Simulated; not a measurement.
Hf67+, 5 electrons, occupied as [He] 2s2 2p1.

Calculated with a radial shooting solver on a logarithmic mesh with Libxc functionals: scalar-relativistic Kohn-Sham, LDA (Slater exchange, VWN5 correlation), spin-polarised, spherical densities, finite nucleus; open shells are filled with parallel spins first (spin-orbit coupling, left out, can overturn this in heavy ions); Fermi nuclear charge, rms radius 5.347 fm.

Energy parts (eV):
part                      energy
total                 -204315.42
kinetic                235895.10
electron-nucleus      -445363.10
Hartree                  7004.40
exchange-correlation    -1851.82

Orbitals (lengths in bohr, moments of r in powers of bohr; <r^-3> diverges for s and p1/2; r(max) is where P^2 peaks):
1s up: occ. 1; eigenvalue (eV) -72906.49; <r^2> 0.0004923; r(max) 0.01190
1s down: occ. 1; eigenvalue (eV) -72882.77; <r^2> 0.0004919; r(max) 0.01190
2s up: occ. 1; eigenvalue (eV) -17787.65; <r^2> 0.007037; r(max) 0.06642
2s down: occ. 1; eigenvalue (eV) -17748.37; <r^2> 0.007051; r(max) 0.06646
2p up: occ. 1; eigenvalue (eV) -16597.91; <r^2> 0.005628; r(max) 0.05373; <r^-3> 19730
2p down: occ. 0; eigenvalue (eV) -16551.69; <r^2> 0.005643; r(max) 0.05378; <r^-3> 19690

The highest occupied level is 2p up at -16597.9 eV. Summed over all electrons, <r^2> = 0.02070 bohr^2, which gives a Langevin (diamagnetic) susceptibility term of -0.0164 x 10^-6 cm^3/mol.

The run behind this took 0.06 s of wall time on one thread (processor not recorded).
